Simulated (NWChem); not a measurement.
# BAsH₃F₃; SMILES of its parts FB(F)F.[AsH3]

```xyz
8

B      0.0016     1.6567     0.0552
F      1.1758     1.6458     0.6464
F     -1.0954     1.6127     0.7782
F     -0.0766     1.8660    -1.2404
As     0.0164    -1.4029    -0.3177
H      1.0985    -2.1338    -1.0947
H     -1.1161    -2.1442    -1.0083
H      0.0667    -2.3714     0.8522
```
Atoms are numbered in this order, from 1.

Results from NWChem. Pople sets run with spherical d functions. STO-3G and 3-21G are far too small for this property and stand as cheap habits. Geometry: optimised at PBE0/def2-SVP. GIAO values for the isolated, static molecule; σ is the absolute isotropic shielding, δ = σ(reference) − σ with the isolated reference molecule computed at the same levels (19F: trichlorofluoromethane, 1H: tetramethylsilane).

```tsv
level	δ F2 (ppm)	δ F3 (ppm)	δ F4 (ppm)	σ As5 (ppm)	δ H6 (ppm)	δ H7 (ppm)	δ H8 (ppm)
PBE/pcSseg-1	-132.5	-132.5	-132.5	1838.6	2.50	2.50	2.50
B3LYP/6-31G*	?	?	?	?	?	?	?
Hartree-Fock/STO-3G	-32.1	-32.1	-32.1	2559.2	0.61	0.61	0.61
PBE0/pcSseg-1	-114.6	-114.6	-114.6	1880.3	2.61	2.61	2.61
KT2/pcSseg-1	-144.0	-143.9	-143.9	1887.9	2.48	2.48	2.48
```

Question: What belongs in the gaps?

Answer: 
- B3LYP/6-31G*, δ F2 (ppm): -116.7
- B3LYP/6-31G*, δ F3 (ppm): -116.7
- B3LYP/6-31G*, δ F4 (ppm): -116.7
- B3LYP/6-31G*, σ As5 (ppm): 1949.0
- B3LYP/6-31G*, δ H6 (ppm): 2.55
- B3LYP/6-31G*, δ H7 (ppm): 2.55
- B3LYP/6-31G*, δ H8 (ppm): 2.55
